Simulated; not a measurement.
Program: an electronic-structure code. Geometries: PBE0-D4/def2-TZVP. ΔE: electronic, gas phase. CCSD(T)/CBS adds triple-zeta CCSD(T) − MP2 to the extrapolated MP2 energy (def2 sets, frozen cores). This one scheme is used for every species. DFT in def2-TZVPP. B3LYP here is the variant with VWN-RPA as its local correlation; programs differ in this. Each species was taken in one conformer, which may not be the lowest.

Consider the substitution at a C–O bond: `OC(O)O[SiH3]` + H–F → `OC(O)F` + `O[SiH3]`.

`OC(O)O[SiH3]`:

Cartesian coordinates in Å:
```
O 0.718 -0.550 -1.354
C 0.845 0.450 -0.417
O 0.962 1.666 -1.068
O -0.255 0.529 0.444
Si -1.010 -0.823 1.040
H 0.127 -0.220 -2.042
H 1.743 0.209 0.167
H 0.599 2.340 -0.486
H -0.009 -1.790 1.562
H -1.851 -1.487 0.015
H -1.868 -0.322 2.139
```

H–F:

Cartesian coordinates in Å:
```
F -0.191 0.252 0.334
H 0.191 -0.252 -0.334
```

`OC(O)F`:

```xyz
7

O    -0.118    0.642    1.003
C     0.384   -0.055   -0.078
O    -0.586   -0.459   -0.955
F     1.014   -1.128    0.469
H    -0.561    1.428    0.668
H     1.119    0.515   -0.657
H    -1.252   -0.943   -0.450
```

`O[SiH3]`:

Z-matrix (Å, degrees):
```
Si
O 1 1.648
H 1 1.489 2 111.7
H 1 1.489 2 111.7 3 120.9
H 1 1.481 2 105.9 3 -119.6
H 2 0.957 1 117.9 3 -60.5
```

```tsv
level	ΔE (kJ/mol)	difference from CCSD(T)/CBS
r2SCAN-D4	-8.2	-10.7
PBE0-D4	-4.1	-6.6
B3LYP-D4	-4.9	-7.4
ωB97X-V	-6.2	-8.7
ωB97M-V	-5.3	-7.8
PBE	-11.3	-13.8
r2SCAN	-9.9	-12.4
HF/def2-TZVPP	-16.7	-19.2
MP2/def2-TZVPP	3.4	0.9
SCS-MP2/def2-TZVPP	-1.2	-3.7
CCSD/def2-TZVPP	-2.3	-4.8
CCSD(T)/def2-TZVPP	-0.1	-2.6
SCS-MP2/def2-QZVPP	0.3	-2.2
HF/CBS(def2)	-16.3	-18.8
MP2/CBS(def2)	6.0	3.5
CCSD/CBS(def2)	0.4	-2.1
CCSD(T)/CBS	2.5	0
```

Largest T1 diagnostic among the species: 0.012.

The D4 term adds +9.3 kJ/mol with B3LYP and +5.2 kJ/mol with PBE0; it sums over pairs of atoms, weighted by their polarisabilities, and B3LYP, whose exchange is more repulsive, gets the larger term. In def2-TZVPP, CCSD(T) changes the Hartree–Fock value by +16.6 kJ/mol (the triples alone add +2.1 kJ/mol) and MP2 changes it by +20.1 kJ/mol.

CCSD(T)/CBS has its own doubt, a few kJ/mol and more with outer-core shells, so smaller differences from it don't rank the levels.

Wall-clock times of runs on species here (2 to 11 atoms): CCSD(T)/def2-QZVPP single point, 0.75 s on 2 threads; B3LYP-D4/def2-TZVPP single point (4 runs), 0.25 to 4.2 s each on 2 to 4 threads; B97M-V/def2-TZVPP single point (3 runs), 0.45 to 7 s each on 2 threads; wB97M-V/def2-TZVPP single point (4 runs), 0.55 to 9.5 s each on 2 to 4 threads; MP2/def2-QZVPP single point (3 runs), 4.3 to 21 s each on 2 to 4 threads; CCSD(T)/def2-TZVPP single point (4 runs), 0.25 s to 2.7 min each on 2 to 4 threads. The processor was Arm Neoverse V1 (where recorded). Some hosts were shared, so the times are rough. The program was a development build.
